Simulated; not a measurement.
```yaml
crystal:
  periodic: [false, false, false]
  atoms:
    - {symbol: Sn, position_ang: [-2.176386, 0.622304, 2.451393]}
    - {symbol: Sn, position_ang: [2.857508, -1.593756, -0.657428]}
    - {symbol: O, position_ang: [-0.681144, 0.971452, -1.793965]}
basis:
  gaussian: {orbitals: STO-3G}
hamiltonian: {xc: {name: r2SCAN50}}
scf: {omitted_lower_state_checks: [starts]}
```

```sh
$ dft run in.yaml --threads 2 --pin off --events-out ev --progress --plain --max-ram 4352MiB
```

Shortened log:

```
Functional definition: r2SCAN50
769 factors; integrals over basis functions are off by at most 1.4e-5 eV
mean field evaluation 1: about -326640.6323 eV, gradient 5.8e0 eV
mean field evaluation 2: about -326254.8160 eV, gradient 2.9e1 eV
mean field evaluation 4: about -326635.2920 eV, gradient 8.1e0 eV
mean field evaluation 8: about -326671.4485 eV, gradient 3.4e0 eV
mean field evaluation 16: about -326671.8512 eV, gradient 4.8e-2 eV
mean field evaluation 32: about -326671.8567 eV, gradient 9.9e-6 eV
mean field -326671.85665339 eV, -12004.9693058748 hartree, gradient 1.7e-6 eV, S^2 0.000000; 0 other end points of the search recorded, 0 dependent functions left out
reference -326671.85665749 eV, -12004.9693060256 hartree; 54, 54 occupied and 5, 5 virtual orbitals, 769 factors
Total energy: -326671.85665749 eV, -12004.9693060256 hartree
Checks for a lower state left out: starts
```

(1) What is wrong with this run?

Answers

(1) The geometry is stretched to more than twice its size. The run converged. The result belongs to that input, not to the species as meant. The restricted singlet is unstable towards broken spin symmetry at other levels; at RKS r2SCAN50/STO-3G this wasn't settled.

The calculation behind this (3 atoms in its input) took 7.5 s of wall time on 2 threads of Arm Neoverse V2. The host was shared, and the program was a development build.
